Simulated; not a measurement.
Someone proposes this structure and relaxes it. WCl5 (intended: SMILES [Cl][W]([Cl])([Cl])([Cl])[Cl]), bond W1-Cl3 stretched by 1.4 A.

```xyz
6

W     -0.0963     0.0998    -0.1887
Cl     1.7602    -0.2967    -1.3435
Cl     1.4303    -1.4862     2.8078
Cl    -1.0468     1.0894    -2.0549
Cl    -1.7250    -1.4104    -0.1536
Cl    -0.3225     2.0039     0.9331
```
Charge 0, spin multiplicity 2.

### Question
Where does a relaxation with B3LYP (VWN5)/def2-TZVP with def2 ECPs, unrestricted take it?

### Answer
After 16 energy evaluations the energy has fallen by 2.61 eV and the intended bonds are there. Against the start: Newly counted as bonds: W1–Cl3 (3.72 → 2.33 Å). The end point (C2v): minimum.

Final geometry:
Bonds (Å): W1–Cl2 2.264, W1–Cl3 2.332, W1–Cl4 2.332, W1–Cl5 2.264, W1–Cl6 2.251; angles (°): Cl2–W1–Cl3 89.5, Cl2–W1–Cl4 89.5, Cl2–W1–Cl5 115.8, Cl2–W1–Cl6 122.1, Cl3–W1–Cl4 177.9, Cl3–W1–Cl5 89.4, Cl3–W1–Cl6 91.0, Cl4–W1–Cl5 89.4, Cl4–W1–Cl6 91.0, Cl5–W1–Cl6 122.2.

At the end point <S²> = 0.75. Spin–orbit coupling is left out, which matters for heavy atoms. The multiplicity was held at 2; other spin states were not compared, and one may lie lower. Bonds are judged by distance (1.2 times the sum of covalent radii, 1.32 for bridging hydrogen, 1.5 where pieces are held stiffly; atoms across a flat four-ring of two O, N, S or halogen bridges, and doubly bridged s-block atoms, are not joined).
